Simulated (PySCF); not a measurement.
A structure optimised at PBE0-D3(BJ)/def2-SVP (Å):
```
C 
C   1  1.5185
N   2  1.4533  1  112.93
C   3  1.3548  2  123.62  1   -92.43
P   4  1.7294  3  114.82  2   175.55
C   5  1.7779  4   86.68  3    -0.43
F   6  1.3299  5  124.22  4   179.29
C   3  1.3690  2  122.65  1    82.11
H   1  1.1002  2  110.34  3   179.83
H   1  1.1000  2  111.09  3   -60.22
H   1  1.1001  2  110.84  3    59.85
H   2  1.0999  1  110.83  3  -120.42
H   2  1.1008  1  110.88  3   121.26
H   4  1.0912  3  118.13  2    -4.55
H   8  1.0892  3  120.79  2     5.15
```
Z-matrix in Å and degrees, rows numbered from 1.

Neutral, closed shell.

Problem. Read off the bonds between heavy atoms and their formal orders.

Solution. C1–C2 (single); C2–N3 (single); N3–C4 (aromatic); C4–P5 (aromatic); P5–C6 (aromatic); C6–F7 (single); C6–C8 (aromatic); N3–C8 (aromatic). Hydrogens: H9, H10, H11 on C1; H12, H13 on C2; H14 on C4; H15 on C8. The orders are those of one drawing; other resonance forms can be drawn.

Problem. Give the structure as a SMILES string.

Solution. `CCn1cpc(F)c1`, C5H7FNP. Among its features: pyrrole-type ring nitrogen and C–F bond.

Problem. Name the point group.

Solution. C1 (no symmetry element, even within 0.4 Å).

Problem. Which rings does it hold (smallest set)?

Solution. N3–C4–P5–C6–C8 (5 members, 0.00 Å rms from planarity).

Problem. Classify the heavy atoms.

Solution. C1: methyl carbon; C2: sp3 carbon bound to nitrogen; N3: pyrrole-type nitrogen; C4: aromatic CH next to a ring nitrogen; P5: phosphorus bonded to 2 C; C6: aromatic C–F carbon; F7: aryl fluorine; C8: aromatic CH next to a ring nitrogen.

Problem. What is the arrangement about P5?

Solution. It has 2 neighbours (C4, C6) and is bent (angle 86.7°).

Problem. What is the arrangement about C6?

Solution. It has 3 neighbours (P5, F7, C8) and is planar (angles 124.2°, 122.1° and 113.7°, sum 360.0°, 0.01 Å off the plane of its three neighbours).

All values are computed, not measured.

Timing: the PBE0-D3(BJ)/def2-SVP geometry optimisation behind this (15 atoms in its input) needed 2.4 min of wall time on one thread of Arm Neoverse N1, with a peak memory of 0.6 GiB. The host was shared with other jobs.
